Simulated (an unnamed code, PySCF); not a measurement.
C3H6BFO, SMILES C=CB(F)CO.

The structure is a stationary point at ωB97X-D3(BJ)/def2-SVP. This is a generated structure with no PubChem entry under its InChIKey; it may be hypothetical. The values are those of a single conformer.

Vertical ionisation energy (IE) and electron affinity (EA) in eV. Rows of orbital energies are one-electron estimates. Where ΔSCF, EOM or ADC give a negative EA the extra electron is unbound and the value depends on the basis.

```csv
level,IE,EA
"−ε(HOMO), −ε(LUMO), r2SCAN/def2-TZVP (PySCF)",6.31,2.43
"−ε(HOMO), −ε(LUMO), PBE/def2-TZVP (PySCF)",5.98,2.64
"ΔSCF, PBE0/def2-SVPD (unnamed code), final states of multiplicity 2 and 2",…,…
"ΔSCF, PBE/def2-SVPD (unnamed code), final states of multiplicity 2 and 2",9.46,-0.05
```

Problem. What belongs in the gaps? (Estimate from the structure and the level; the computed values follow.)

Solution. 
- ΔSCF, PBE0/def2-SVPD (unnamed code), final states of multiplicity 2 and 2, IE: 9.95
- ΔSCF, PBE0/def2-SVPD (unnamed code), final states of multiplicity 2 and 2, EA: -0.11

Problem. What vertical singlet–triplet gap does ΔSCF give with PBE0/def2-SVPD (unnamed code) and with PBE/def2-SVPD (unnamed code)? (An estimate is asked for; the answer gives what the named calculation found.)

Solution. 3.67 and 3.70 eV (triplet above singlet where positive).
